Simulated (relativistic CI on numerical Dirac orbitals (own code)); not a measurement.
**Calculated levels, Am³⁶⁺**

These numbers are calculated, not measured: Dirac-Coulomb-Breit CI, orbitals from a KLI potential per configuration, a model potential for QED, unscaled Slater integrals (own radial code, finite nucleus).

Configuration list (outside the closed core [Ar] 3d10): 4s2.4p6.4d10.4f13, 4s2.4p6.4d10.4f12.5s, 4s2.4p6.4d9.4f14, 4s2.4p6.4d10.4f11.5s2, 4s2.4p6.4d10.4f12.5p, 4s2.4p6.4d10.4f11.5s.5p, 4s2.4p5.4d10.4f14, 4s2.4p6.4d10.4f12.5d, 4s2.4p6.4d10.4f11.5p2, 4s2.4p6.4d10.4f11.5s.5d, 4s2.4p6.4d9.4f13.5s, 4s2.4p6.4d9.4f12.5s2, 4s2.4p6.4d10.4f11.5p.5d, 4s2.4p6.4d10.4f12.5f, 4s.4p6.4d10.4f14, 4s2.4p6.4d9.4f12.5s.5p, 4s2.4p6.4d8.4f14.5s, 4s2.4p6.4d9.4f13.5p, 4s2.4p6.4d10.4f12.6s, 4s2.4p6.4d10.4f11.5d2, 4s2.4p6.4d10.4f12.5g, 4s2.4p6.4d9.4f12.5p2, 4s2.4p6.4d10.4f12.6p, 4s2.4p6.4d8.4f14.5p, 4s2.4p6.4d8.4f13.5s2, 4s2.4p6.4d9.4f13.5d, 4s2.4p5.4d10.4f12.5s2, 4s2.4p6.4d10.4f12.6d, 4s2.4p6.4d8.4f14.5d, 4s2.4p5.4d10.4f13.5s, 4s2.4p6.4d10.4f12.7s, 4s2.4p5.4d9.4f14.5s, 4s2.4p6.4d9.4f13.6s. Levels of other configurations are missing.

The lowest level is 4s2.4p6.4d10.4f13 2F°_7/2, with 100 % of that term; Hund's rules for 4s2.4p6.4d10.4f13 give 2F° with J = 7/2, in agreement.

```
No.      Configuration  Term     J  E (10³ cm⁻¹)    %  Next component (%)  Landé g
  1  4s2.4p6.4d10.4f13   2F°   7/2           0.0  100                        1.137
  2  4s2.4p6.4d10.4f13   2F°   5/2         113.9  100                        0.851
  3        4f12(3H).5s    4H  13/2        1691.9   95                5 2I    1.218
  4        4f12(3H).5s    2H  11/2        1705.2   60               34 4H    1.091
  5        4f12(3F).5s    4F   9/2        1707.4   63               33 2G    1.240
  6        4f12(1G).5s    2G   7/2        1715.7   39               38 2F    1.033
  7        4f12(1D).5s    2D   5/2        1757.7   52               25 4P    1.241
  8        4f12(1D).5s    2D   3/2        1758.9   53               28 4F    0.802
  9        4f12(3H).5s    4H   9/2        1806.3   75               19 2H    0.968
 10        4f12(3H).5s    4H  11/2        1807.0   64               35 2H    1.112
 11        4f12(3F).5s    4F   7/2        1819.2   61               20 2G    1.059
 12        4f12(1G).5s    2G   9/2        1823.7   38               32 2H    1.108
 13        4f12(3F).5s    4F   5/2        1828.4   64               34 2F    0.977
 14        4f12(3F).5s    2F   7/2        1830.6   57               19 4F    1.067
 15        4f12(3P).5s    4P   1/2        1833.9   53               33 2S    2.162
 16        4f12(3P).5s    4P   5/2        1869.0   56               34 2F    1.286
 17        4f12(3F).5s    4F   3/2        1871.6   41               33 2P    1.055
 18        4f12(1I).5s    2I  13/2        1884.1   95                5 4H    1.078
 19        4f12(1I).5s    2I  11/2        1884.7   94                4 2H    0.926
 20        4f12(3P).5s    4P   3/2        1897.6   67               30 2P    1.568
 21        4f12(3P).5s    2P   1/2        1907.6   73               26 4P    1.202
 22        4f12(3H).5s    4H   7/2        1925.1   64               31 2G    0.754
 23        4f12(3H).5s    2H   9/2        1933.4   48               26 2G    0.983
 24        4f12(1D).5s    2D   3/2        1973.6   47               29 4F    0.818
 25        4f12(1D).5s    2D   5/2        1973.8   46               23 2F    1.159
 26        4f12(1S).5s    2S   1/2        2078.3   66               21 4P    1.959
 27        4f12(3H).5p   4G°  11/2        2303.2   58              21 2H°    1.195
 28        4f12(3H).5p   2I°  13/2        2311.8   44              27 4I°    1.114
 29        4f12(1G).5p   2F°   7/2        2318.1   32              32 4D°    1.191
 30        4f12(3F).5p   2G°   9/2        2324.0   35              27 2H°    1.086
 31        4f12(1D).5p   2D°   3/2        2366.4   39              29 2P°    1.094
 32        4f12(1D).5p   2F°   5/2        2369.6   46              22 2D°    0.960
 33        4f12(3H).5p   4I°  11/2        2417.5   53              20 2I°    0.992
 34        4f12(3H).5p   4G°   9/2        2418.5   33              31 4H°    1.045
 35        4f12(3F).5p   4G°   7/2        2430.6   30              25 2G°    1.029
 36        4f12(1G).5p   2H°   9/2        2436.9   34              26 2G°    1.003
 37        4f12(3F).5p   4F°   5/2        2437.4   40              28 4D°    1.122
 38        4f12(1S).5p   2P°   1/2        2443.8   49              36 4D°    0.668
 39        4f12(3F).5p   2F°   7/2        2444.9   31              30 4G°    1.060
 40        4f12(3P).5p   4P°   3/2        2478.0   27              21 4D°    1.208
 41        4f12(3F).5p   4G°   5/2        2484.3   27              27 2D°    1.058
 42        4f12(1I).5p   2K°  13/2        2494.0   71              27 2I°    0.972
 43        4f12(1I).5p   2H°  11/2        2498.4   62              33 2I°    1.036
 44        4f12(3P).5p   4P°   1/2        2503.3   53              28 4D°    1.797
 45        4f12(3P).5p   4D°   3/2        2516.4   47              30 2P°    1.248
 46        4f12(3H).5p   4I°   9/2        2536.8   49              36 2H°    0.844
 47        4f12(3H).5p   2G°   7/2        2552.8   41              27 4H°    0.894
 48        4f12(1D).5p   2F°   5/2        2584.4   44              24 4G°    0.920
 49        4f12(1D).5p   2D°   3/2        2592.9   39              25 2P°    1.023
 50        4f12(1S).5p   2P°   1/2        2691.7   73              19 4D°    0.660
 51        4f12(3H).5p   4I°  15/2        3075.2   95               5 2K°    1.188
 52   4s2.4p6.4d9.4f14    2D   5/2        3078.8  100                        1.194
 53        4f12(3H).5p   2G°   9/2        3085.0   61              26 4G°    1.118
 54        4f12(3F).5p   4G°  11/2        3085.7   47              43 2H°    1.170
 55        4f12(1G).5p   2G°   9/2        3099.6   45              40 4F°    1.171
 56        4f12(3H).5p   4H°  13/2        3101.3   67              30 2I°    1.174
 57        4f12(3F).5p   2F°   7/2        3102.1   48              25 4D°    1.148
 58        4f12(1G).5p   2F°   5/2        3106.3   41              39 2D°    1.023
 59        4f12(3F).5p   4G°  11/2        3113.3   46              44 2H°    1.165
 60        4f12(1D).5p   2D°   5/2        3139.5   49              20 2F°    1.150
 61        4f12(1D).5p   2P°   3/2        3148.0   42              24 2D°    1.120
 62        4f12(1D).5p   2F°   7/2        3160.9   50              23 4D°    1.154
 63        4f12(1D).5p   2P°   1/2        3166.7   56              29 4D°    0.667
 64        4f12(3H).5p   4G°   7/2        3183.6   57              26 2G°    1.003
 65        4f12(3H).5p   4I°  13/2        3189.2   69              28 2I°    1.098
 66        4f12(3H).5p   4G°   9/2        3195.1   40              25 4H°    1.059
 67        4f12(3H).5p   4H°  11/2        3208.1   37              28 2H°    1.103
 68        4f12(3H).5p   4G°   5/2        3210.3   31              21 2D°    0.995
 69        4f12(3H).5p   2I°  11/2        3212.9   37              23 2H°    1.072
 70        4f12(1G).5p   2G°   7/2        3213.6   36              19 4D°    1.040
```

Energies count from the lowest computed level; ° marks odd parity. Percentages are summed over parent terms; the parents shown are those of the largest component, closed shells are left out there.

The mean weight of the leading LS term, summed over parents, in these 70 levels is 54 %, and that of the leading jj configuration (from the same eigenvectors) 97 %, so the LS labels are nominal.

At this charge energies of transitions that change n are usually good to better than 1 %, and those within a shell (Δn = 0) to a few per cent. Terms inside the open d or f shell come out too wide with unscaled integrals, by 10 to 20 % near the neutral atom and by less at high charge.

LS names give the leading component of a level, which can be under half, so a name can repeat, a term be missing and a line seem to break the LS rules.

Run time: the calculation behind this took 16 s (wall time) on one thread (processor not recorded).
